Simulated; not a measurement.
Reactions of Cl₂F₃HSi₂ (`F[Si](F)(F)[SiH](Cl)Cl`).

Calculated with an electronic-structure code (gas phase, PBE0-D4/def2-TZVP geometries, no zero-point term in ΔE). CBS: MP2 limit from def2 TZ/QZ plus the TZ coupled-cluster correction, frozen cores. This one scheme is used for every species. Each species was taken in one conformer, which may not be the lowest.

Problem. Order these by ΔE at CCSD(T)/CBS, lowest first. (An estimate is asked.)
A. `F[Si](F)(F)[SiH](Cl)Cl` + `F[SiH2]F` → `F[SiH](F)[Si](F)(F)F` + `Cl[SiH2]Cl`
B. `F[Si](F)(F)[SiH](Cl)Cl` + H–F → `F[SiH](Cl)Cl` + `F[SiH](F)F`
C. `F[Si](F)(F)[SiH](Cl)Cl` + CH₃SH → `CS[Si](F)(F)F` + `Cl[SiH2]Cl`

Solution. B (-1.72 eV), C (-0.82 eV), A (+0.12 eV).

Largest T1 diagnostic: 0.013, for `F[SiH](F)[Si](F)(F)F`.

Wall times of runs on species here: PBE0-D4/def2-TZVP vibrational analysis (9 runs), 1.2 s to 2.6 min each. They ran on 2 to 4 threads of various AMD EPYC, Arm Neoverse and Intel Xeon processors (where recorded), plus one NVIDIA H100 GPU for one of the runs. Some shared hosts and GPUs; development build.
